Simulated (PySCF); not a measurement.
# Computed structure and properties of [Pb(CH3)3]+

System: [Pb(CH3)3]+ (singlet; a saddle point, relaxed within its symmetry); start: template (C3v). Method: PySCF 2.14.0, RKS B3LYP, Pb def2-SVP with ECP60, C def2-SVP, H def2-SVP; non-relativistic Hamiltonian with scalar-relativistic core potentials where named; density fitting; no spin-orbit coupling.

Input of the relaxation:

```python
mol = gto.M(atom='''
Pb     0.00000    -0.00000     0.13761
C      2.05315    -0.00002    -0.60999
H      2.04288    -0.00002    -1.69989
H      2.57028     0.88997    -0.25149
H      2.57027    -0.89001    -0.25149
C     -1.02656     1.77809    -0.60999
H     -1.02143     1.76920    -1.69989
H     -2.05588     1.78094    -0.25148
H     -0.51436     2.67092    -0.25149
C     -1.02659    -1.77807    -0.60999
H     -1.02146    -1.76918    -1.69989
H     -0.51440    -2.67091    -0.25149
H     -2.05591    -1.78091    -0.25148''',
    basis={'Pb': 'def2-SVP', 'C': 'def2-SVP', 'H': 'def2-SVP'},
    ecp={'Pb': 'def2-SVP'},
    charge=1, spin=0)
mf = dft.RKS(mol, xc='B3LYP')
mf.grids.atom_grid = (50, 194)
mf = mf.density_fit()  # fitting sets: Pb def2-universal-JKFIT, C def2-universal-JKFIT, H def2-universal-JKFIT
mf.conv_tol = 1e-08; mf.max_cycle = 55
mf.kernel(dm0)  # dm0: converged density of the start geometry
# quasi-Newton relaxation in Cartesian coordinates to a largest gradient under 0.00045 Eh/bohr, steps kept in the point group
```

Run from Python with OMP_NUM_THREADS=2; the lines above give its settings. Where DIIS fails, smearing, a level shift and second-order steps follow.
It took 45 s on 2 threads of Intel(R) Xeon(R) 6975P-C (Granite Rapids), with other jobs on the host, from the converged density of the start.

Course of the relaxation:

```
step  energy above end (eV)  largest force component within the symmetry (eV/Å)
   0                 0.9148                                               1.990
   1                 0.3836                                               1.083
   2                 0.1906                                               0.304
   3                 0.1220                                               0.203
   4                 0.0695                                               0.178
   5                 0.0432                                               0.265
   6                 0.0181                                               0.204
   7                 0.0045                                               0.172
   8                 0.0005                                               0.074
   9                 0.0001                                               0.025
  10                 0.0000                                               0.015
```

Relaxed geometry (C3v):

```xyz
13

Pb    0.0000    0.0000   -0.6081
C     2.2515    0.0000   -0.6276
H     2.5526    0.0000   -1.6863
H     2.6000    0.9111   -0.1252
H     2.6000   -0.9112   -0.1252
C    -1.1258    1.9499   -0.6276
H    -1.2763    2.2106   -1.6863
H    -2.0890    1.7961   -0.1252
H    -0.5109    2.7072   -0.1252
C    -1.1258   -1.9499   -0.6276
H    -1.2763   -2.2106   -1.6863
H    -0.5109   -2.7072   -0.1252
H    -2.0891   -1.7960   -0.1252
```

```tsv
contact	Å
Pb1–C2 (CH3)	2.252
Pb1–C6 (CH3)	2.252
Pb1–C10 (CH3)	2.252
```

On the finer grid (75, 302):

```
HOMO                                                          : -12.64 eV
LUMO                                                          : -7.61 eV
Dipole about the centre of mass                               : 0.13 D
Set of Mulliken populations of Pb1 outside the core potential : s 3.57, p 7.53, d 10.16
D3(BJ) dispersion energy (not in the energies)                : -0.451 eV
```

```tsv
atom	Mulliken (e)	Löwdin (e)	spin (e)
Pb1	0.75	0.95	0.00
C2	-0.25	-0.17	0.00
H3	0.11	0.07	0.00
H4	0.11	0.06	0.00
H5	0.11	0.06	0.00
C6	-0.25	-0.17	0.00
H7	0.11	0.07	0.00
H8	0.11	0.06	0.00
H9	0.11	0.06	0.00
C10	-0.25	-0.17	0.00
H11	0.11	0.07	0.00
H12	0.11	0.06	0.00
H13	0.11	0.06	0.00
```

On the grid (50, 194), as all that follows. Harmonic modes: 3 unstable, so a saddle point once the symmetry is let go (counted below −25 cm⁻¹); lowest -70 cm⁻¹ (negative: unstable), highest 3204 cm⁻¹, zero-point energy 2.884 eV.

Taking off one CH3 (charge -1, singlet; the rest: singlet) in vacuum, both parts rigid, costs 17.26 eV; the small basis without counterpoise inflates it. Most of it is the attraction of opposite charges; other ways to part are cheaper, and one spin state was tried for the rest.

Rigid scan of CH3 along the line from its metal:

distance to C2 (Å), energy (eV) and a bar:
```
     1.95      0.744 #########
     2.05      0.282 ###
     2.15      0.060 #
     2.25      0.000 
     2.35      0.047 #
     2.45      0.164 ##
     2.65      0.511 ######
     2.95      1.117 #############
     3.35      1.847 ######################
     3.85      2.515 ##############################
```

One start shape was tried, so this needn't be the lowest isomer.
